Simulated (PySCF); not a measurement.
Isomers of C5H9NOSi.

All values: CAM-B3LYP/def2-SVPD (PySCF) at GFN2-xTB geometries, gas phase, one conformer each. Core orbitals are frozen in the response; Δα² is half the sum of the squared differences of the principal polarisabilities.

Problem. Rank by HOMO energy, highest first.
A. `[CH3:1][C@@H:2]1[CH:3]=[C:4]([C:5]([NH2:6])=[O:7])[SiH2:8]1` with C3–C4–C5–N6 11°, C4–C5–N6–H 180° and 0°
B. `[CH3:1][c:2]1[cH:3][cH:4][o:5][c:6]1[NH:7][SiH3:8]` with O5–C6–N7–Si8 1°
C. `[CH:1]#[C:2][SiH2:3][O:4][CH2:5]/[CH:6]=[N:7]\[CH3:8]` with C2–Si3–O4–C5 53°, Si3–O4–C5–C6 -165°, O4–C5–C6–N7 180°
D. `[CH3:1][O:2][SiH2:3][C@@H:4]1[CH2:5][C@H:6]1[C:7]#[N:8]` with C1–O2–Si3–C4 180°, O2–Si3–C4–C5 -125°
E. `[NH2:1][C:2](=[O:3])[C:4]1=[CH:5][C@@H:6]([SiH3:7])[CH2:8]1` with H–N1–C2–O3 1° and 179°, N1–C2–C4–C5 180°
F. `[CH:1]#[C:2]/[C:3](=[N:4]\[SiH3:5])[C@@H:6]([CH3:7])[OH:8]` with C2–C3–C6–C7 66°, C3–C6–O8–H -16°

Solution. B (-6.55 eV), C (-8.39 eV), E (-8.64 eV), A (-8.87 eV), F (-9.13 eV), D (-9.70 eV).

Problem. Rank by polarisability anisotropy Δα, lowest first.
A. `[CH:1]#[C:2]/[C:3](=[N:4]\[SiH3:5])[C@@H:6]([CH3:7])[OH:8]` with C2–C3–C6–C7 66°, C3–C6–O8–H -16°
B. `[O:1]=[C:2]1[CH2:3][CH:4]=[C:5]([SiH3:6])[CH2:7][NH:8]1` with O1–C2–C3–C4 -141°, C2–C3–C4–C5 -39°, C4–C5–C7–N8 36°, C5–C7–N8–C2 -35°
C. `[NH2:1][C:2](=[O:3])[C:4]1=[CH:5][C@@H:6]([SiH3:7])[CH2:8]1` with H–N1–C2–O3 1° and 179°, N1–C2–C4–C5 180°
D. `[CH3:1][O:2][SiH2:3][C@@H:4]1[CH2:5][C@H:6]1[C:7]#[N:8]` with C1–O2–Si3–C4 180°, O2–Si3–C4–C5 -125°
E. `[CH:1]#[C:2][SiH2:3][O:4][CH2:5]/[CH:6]=[N:7]\[CH3:8]` with C2–Si3–O4–C5 53°, Si3–O4–C5–C6 -165°, O4–C5–C6–N7 180°

Solution. E (4.01 Å³), D (5.25 Å³), A (5.69 Å³), B (6.04 Å³), C (6.63 Å³).

All values together:

```json
{"SMILES": "O=C1CC=C([SiH3])CN1", "μ (D)": "3.87", "HOMO (eV)": "-8.51", "LUMO (eV)": "0.58", "α (Å³)": "13.85", "Δα (Å³)": "6.04"}
{"SMILES": "CO[SiH2][C@@H]1C[C@H]1C#N", "μ (D)": "5.15", "HOMO (eV)": "-9.70", "LUMO (eV)": "0.66", "α (Å³)": "13.19", "Δα (Å³)": "5.25"}
{"SMILES": "C#C/C(=N\\[SiH3])[C@@H](C)O", "μ (D)": "3.23", "HOMO (eV)": "-9.13", "LUMO (eV)": "-0.78", "α (Å³)": "14.53", "Δα (Å³)": "5.69"}
{"SMILES": "C#C[SiH2]OC/C=N\\C", "μ (D)": "2.63", "HOMO (eV)": "-8.39", "LUMO (eV)": "0.42", "α (Å³)": "13.80", "Δα (Å³)": "4.01"}
{"SMILES": "C/C=C(/C#N)O[SiH2]C", "μ (D)": "3.80", "HOMO (eV)": "-8.46", "LUMO (eV)": "0.04", "α (Å³)": "14.09", "Δα (Å³)": "6.18"}
{"SMILES": "NC(=O)C1=C[C@@H]([SiH3])C1", "μ (D)": "4.01", "HOMO (eV)": "-8.64", "LUMO (eV)": "-0.05", "α (Å³)": "14.32", "Δα (Å³)": "6.63"}
{"SMILES": "C[Si@H]1C=C(C(N)=O)C1", "μ (D)": "4.24", "HOMO (eV)": "-8.71", "LUMO (eV)": "-0.18", "α (Å³)": "14.09", "Δα (Å³)": "6.55"}
{"SMILES": "C[C@@H]1C=C(C(N)=O)[SiH2]1", "μ (D)": "4.17", "HOMO (eV)": "-8.87", "LUMO (eV)": "-0.15", "α (Å³)": "14.10", "Δα (Å³)": "5.59"}
{"SMILES": "Cc1ccoc1N[SiH3]", "μ (D)": "1.30", "HOMO (eV)": "-6.55", "LUMO (eV)": "0.98", "α (Å³)": "14.10", "Δα (Å³)": "6.51"}
```

Conformers: `[O:1]=[C:2]1[CH2:3][CH:4]=[C:5]([SiH3:6])[CH2:7][NH:8]1` with O1–C2–C3–C4 -141°, C2–C3–C4–C5 -39°, C4–C5–C7–N8 36°, C5–C7–N8–C2 -35°; `[CH3:1][O:2][SiH2:3][C@@H:4]1[CH2:5][C@H:6]1[C:7]#[N:8]` with C1–O2–Si3–C4 180°, O2–Si3–C4–C5 -125°; `[CH:1]#[C:2]/[C:3](=[N:4]\[SiH3:5])[C@@H:6]([CH3:7])[OH:8]` with C2–C3–C6–C7 66°, C3–C6–O8–H -16°; `[CH:1]#[C:2][SiH2:3][O:4][CH2:5]/[CH:6]=[N:7]\[CH3:8]` with C2–Si3–O4–C5 53°, Si3–O4–C5–C6 -165°, O4–C5–C6–N7 180°; `[CH3:1]/[CH:2]=[C:3](/[C:4]#[N:5])[O:6][SiH2:7][CH3:8]` with C2–C3–O6–Si7 180°, C3–O6–Si7–C8 180°; `[NH2:1][C:2](=[O:3])[C:4]1=[CH:5][C@@H:6]([SiH3:7])[CH2:8]1` with H–N1–C2–O3 1° and 179°, N1–C2–C4–C5 180°; `[CH3:1][Si@H:2]1[CH:3]=[C:4]([C:5]([NH2:6])=[O:7])[CH2:8]1` with C3–C4–C5–N6 180°, C4–C5–N6–H 179° and 1°; `[CH3:1][C@@H:2]1[CH:3]=[C:4]([C:5]([NH2:6])=[O:7])[SiH2:8]1` with C3–C4–C5–N6 11°, C4–C5–N6–H 180° and 0°; `[CH3:1][c:2]1[cH:3][cH:4][o:5][c:6]1[NH:7][SiH3:8]` with O5–C6–N7–Si8 1°.

Time and hardware: 9 timed runs behind this (TDDFT CAM-B3LYP/def2-SVPD; inputs of 17 atoms) took 73 s to 2.3 min of wall time each (median 98 s), on one thread of Arm Neoverse N1 or Arm Neoverse V1. The hosts were shared with other jobs, which can slow a run.
